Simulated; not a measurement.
Values are calculated unless marked as measured or tabulated.
Eu, configuration [Xe] 4f7 6s2. Level of theory: non-relativistic Kohn-Sham, PBE, spin-polarised, spherical densities, point nucleus; open shells are filled with parallel spins first (spin-orbit coupling, left out, can overturn this in heavy ions); relativity is left out, which matters for an element this heavy (a radial shooting solver on a logarithmic mesh with Libxc functionals).

Normalised radial functions P(r) = r R(r), r in bohr:

r,5s down,6s up
0.003787,0.0831,0.0247
0.004444,0.0933,0.0277
0.005173,0.1032,0.0307
0.006071,0.1137,0.0338
0.007068,0.1232,0.0366
0.008294,0.1320,0.0392
0.009656,0.1384,0.0411
0.01133,0.1420,0.0422
0.01319,0.1411,0.0419
0.01548,0.1341,0.0398
0.01802,0.1202,0.0357
0.02115,0.0964,0.0286
0.02482,0.0622,0.0185
0.02889,0.0200,0.0059
0.0339,-0.0336,-0.0100
0.03947,-0.0899,-0.0267
0.04632,-0.1492,-0.0443
0.05392,-0.1974,-0.0586
0.06328,-0.2289,-0.0680
0.07367,-0.2297,-0.0682
0.08645,-0.1905,-0.0564
0.1006,-0.1116,-0.0329
0.1181,0.0088,0.0029
0.1375,0.1405,0.0420
0.1613,0.2654,0.0790
0.1878,0.3340,0.0990
0.2204,0.3182,0.0938
0.2566,0.2046,0.0594
0.3011,-0.0021,-0.0027
0.3506,-0.2319,-0.0709
0.4114,-0.4306,-0.1285
0.4789,-0.5055,-0.1473
0.562,-0.4169,-0.1151
0.6595,-0.1643,-0.0336
0.7678,0.1701,0.0692
0.901,0.5303,0.1713
1.049,0.7990,0.2319
1.231,0.9483,0.2341
1.433,0.9494,0.1711
1.682,0.8266,0.0467
1.958,0.6412,-0.1036
2.297,0.4325,-0.2652
2.675,0.2633,-0.3960
3.139,0.1364,-0.4907
3.654,0.0637,-0.5321
4.288,0.0243,-0.5209
4.992,0.0082,-0.4615
5.858,0.0021,-0.3635
6.819,0.0004,-0.2603
8.003,0.0001,-0.1634
9.316,0.0000,-0.0930
10.93,0.0000,-0.0443
12.73,0.0000,-0.0187
14.94,0.0000,-0.0063

5s down: eigenvalue -37.519 eV, 4 radial nodes at r = 0.0308, 0.117, 0.301, 0.713 bohr, <r> = 1.49 bohr, 90 % of the charge inside 2.16 bohr. 6s up: eigenvalue -3.489 eV, 5 radial nodes at r = 0.0308, 0.117, 0.299, 0.695, 1.77 bohr, <r> = 4.47 bohr, 90 % of the charge inside 6.59 bohr.

Cost: the run behind this took 0.23 s (wall time) on one thread (processor not recorded).
